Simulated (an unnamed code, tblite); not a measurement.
Removing and adding an electron: Ag(CO)(CN) (AgC2NO). Total charge 0; singlet. Geometry: PBE0-D4/def2-SVP. The unnamed code, gas phase; energy differences of separate SCF runs; the oxidised species was run as a doublet alone; the reduced species was run as a doublet alone.

```xyz
5

Ag    0.001    0.001    0.005
C     1.786   -0.043    0.983
O     2.773   -0.069    1.521
C    -1.771    0.043   -0.973
N    -2.790    0.068   -1.535
```

In the def2 sets Ag takes a core potential; there is no spin–orbit coupling. The xTB rows come from tblite.

```tsv
level	−HOMO (eV)	vertical IE (eV)	−LUMO (eV)	vertical EA (eV)	HOMO–LUMO gap (eV)	IE − EA (eV)	remarks
GFN1-xTB	10.65	14.30	9.31	5.57	1.34	8.73	–
GFN2-xTB	10.55	13.96	9.09	5.28	1.46	8.68	–
PBE-D4/def2-TZVP	7.06	10.27	4.01	–	3.05	–	–
PBE-D4/def2-TZVPD	7.09	–	4.03	0.99	3.05	–	HOMO above zero (-1 doublet)
r2SCAN-D4/def2-TZVP	7.32	10.37	3.85	–	3.47	–	–
r2SCAN-D4/def2-TZVPD	7.34	–	3.87	1.03	3.47	–	HOMO above zero (-1 doublet)
PBE0-D4/def2-TZVP	8.40	10.56	3.03	–	5.37	–	–
PBE0-D4/def2-TZVPD	8.42	–	3.05	0.98	5.37	–	HOMO above zero (-1 doublet)
```

   A HOMO above zero means that the electron is unbound at that level or that self-interaction error raises the level; the energy of removing that electron tells which. Raw xTB energy differences between charge states are shifted by several eV; the methods need an empirical correction for them.

Time and hardware: inputs of 5 atoms, on AMD EPYC 9R45; r2SCAN-D4/def2-TZVPD single point in the unnamed code (2 runs), 1.8 to 28 s each on 2 threads. Each time covers all that its run computed. The hosts were shared, so the times are rough. The unnamed code was a development build.
